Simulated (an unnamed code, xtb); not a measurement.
One start, two levels: [InOCl2]−, start shape: T-shaped, trans Cl/O.

```xyz
4

In     0.0753    -0.3521     0.5047
O      0.6479     0.8616     1.7822
Cl    -0.6710    -1.9341    -1.1605
Cl    -0.0521     1.4246    -1.1262
```
Charge -1, spin multiplicity 1.

With GFN2-xTB as run in xtb 6.7.1 the first stationary point (minimum) lies 17.8 kcal/mol below the start; the intended bonds are there, in a shape that is trigonal planar; point group C2v.

Question: What does PBE0-D3(BJ)/def2-TZVPD with def2 ECPs, restricted in the unnamed code give from the same start?

Answer: The same connectivity: the first stationary point (minimum) lies 21.2 kcal/mol below the start; the intended bonds are there, in a shape that is planar with angles of 99°, 130° and 130°; point group C2v.
Bond lengths (Å): In1–O2 1.877, In1–Cl3 2.411, In1–Cl4 2.411; angles (°): O2–In1–Cl3 130.3, O2–In1–Cl4 130.3, Cl3–In1–Cl4 99.4.  Bonds are judged by distance (1.2 times the sum of covalent radii, 1.32 for bridging hydrogen, 1.5 where pieces are held stiffly; atoms across a flat four-ring of two O, N, S or halogen bridges, and doubly bridged s-block atoms, are not joined).
